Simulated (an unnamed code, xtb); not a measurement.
Species: ZnBr, charge 1, multiplicity 1. SMILES: [Br][Zn+]

Atoms: Zn1, Br2. Bonds: Zn1-Br2.

Optimised bond lengths (Å) and angles (degrees) at several levels: GFN-FF with xtb; GFN2-xTB with xtb; HF/def2-TZVP with the unnamed code; PBE/def2-TZVP with the unnamed code; r2SCAN/def2-TZVP with the unnamed code; B3LYP-D3(BJ)/def2-TZVP with the unnamed code; MP2/def2-TZVP with the unnamed code.

| coordinate | GFN-FF | GFN2-xTB | HF/def2-TZVP | PBE/def2-TZVP | r2SCAN/def2-TZVP | B3LYP-D3(BJ)/def2-TZVP | MP2/def2-TZVP |
|---|---|---|---|---|---|---|---|
| Zn1-Br2 | 2.430 | 2.166 | [?] | 2.208 | 2.182 | 2.214 | 2.186 |

Fill in the missing entries.


- Zn1-Br2, HF/def2-TZVP: 2.214
